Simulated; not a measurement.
Results of a calculation; reference values are marked as such.
Species: Pt3+. Configuration: [Xe] 4f14 5d7.

Code: a radial shooting solver on a logarithmic mesh with Libxc functionals. Model: scalar-relativistic Kohn-Sham, MS2 meta-GGA, spin-unpolarised, spherical densities, finite nucleus; meta-GGA in the generalised Kohn-Sham scheme; Fermi nuclear charge, rms radius 5.427 fm.

Energy parts (hartree):
| part | energy |
|---|---|
| total | -18406.9094 |
| kinetic | 20520.2984 |
| electron-nucleus | -45638.1723 |
| Hartree | 7062.8008 |
| exchange-correlation | -351.8363 |

Orbitals (lengths in bohr, moments of r in powers of bohr; r(max) is where P^2 peaks):
orbital  occ.  eigenvalue (hartree)   r(max)
1s          2             -2884.352  0.01061
2s          2             -508.1582  0.06118
2p          6             -440.4202  0.05060
3s          2             -120.5606   0.1724
3p          6             -100.7702   0.1716
3d         10             -79.33012   0.1399
4s          2             -27.04447   0.3899
4p          6             -20.54154   0.4099
4d         10             -12.63531   0.4181
5s          2              -5.04567   0.8688
4f         14              -3.88179   0.3853
5p          6              -3.35080   0.9762
5d          7              -1.42460    1.222
6s          0              -1.17816    2.107
6p          0              -0.83906    2.566

The highest occupied level is 5d at -38.765 eV. Summed over all electrons, <r^2> = 37.43 bohr^2, which gives a Langevin (diamagnetic) susceptibility term of -29.6 x 10^-6 cm^3/mol. The electron density at the nucleus is 2.115e+06 e/bohr^3 (large components only).

Cost: the calculation behind this took 0.18 s on one thread of Arm Neoverse N1. The host was shared with other jobs, which can slow a run.
